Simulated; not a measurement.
Results of a calculation; reference values are marked as such.
Cm I, configuration [Rn] 5f7 6d1 7s2 (the NIST ground configuration). Level of theory: scalar-relativistic Kohn-Sham, PBE, spin-unpolarised, spherical densities, point nucleus (a radial shooting solver on a logarithmic mesh with Libxc functionals).

Normalised radial functions P(r) = r R(r), r in bohr:

```
   r/bohr * 5d, o 6s, + 6p (the largest magnitude, 1.12, reaches the edge; | marks zero, & curves that meet)
 0.001168                             & o
 0.001888                             &  o
 0.003051                             &  o
 0.004931                             *+ o
 0.007969                             *+ o
  0.01288                             |& +
  0.02081                          o  | * +
  0.03363                        o    |   +*
  0.05436                            o+         *
  0.08714                        +    |     o     *
   0.1408                          +  | &
   0.2276            *      o         |      +
   0.3678                       *     +    o
   0.5944                  +          |          o               *
   0.9606          o                  |        +               *
    1.552        o                    |      *              +
    2.509                        o    *          +
    4.054                             & +
    6.552                             &
    10.59                             &
```

5d: eigenvalue -121.04 eV, 2 radial nodes at r = 0.147, 0.398 bohr, <r> = 0.804 bohr, 90 % of the charge inside 1.17 bohr. 6s: eigenvalue -56.052 eV, 5 radial nodes at r = 0.0142, 0.0590, 0.152, 0.333, 0.715 bohr, <r> = 1.34 bohr, 90 % of the charge inside 1.91 bohr. 6p: eigenvalue -25.950 eV, 4 radial nodes at r = 0.0562, 0.159, 0.365, 0.817 bohr, <r> = 1.68 bohr, 90 % of the charge inside 2.43 bohr.

Cost: the calculation behind this took 0.23 s of wall time on one thread (processor not recorded).
